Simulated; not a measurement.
Correlation energies from several functionals, in hartree. Species: Zn [Ar] 3d10 4s2; Ga+ [Ar] 3d10 4s2. Method: non-relativistic Kohn-Sham, r2SCAN, spin-polarised, spherical densities, point nucleus; meta-GGA in the generalised Kohn-Sham scheme; computed with a radial shooting solver on a logarithmic mesh with Libxc functionals. Every spin shell is full or empty, so the densities are truly spherical. Functionals are evaluated on that one density, not self-consistently.

functional       Zn      Ga+
PW92        -2.6541  -2.7148
Wigner      -1.5849  -1.5958
PBE         -1.4030  -1.4328
LYP         -1.4307  -1.4573
P86         -1.5972  -1.6298
OP (B88)    -1.3760  -1.4041
revTPSS     -1.4316  -1.4602
SCAN        -1.4251  -1.4500

Cost: of two timed runs behind this, the shorter took 0.29 s of wall time and the longer 0.34 s, on one thread (processor not recorded).
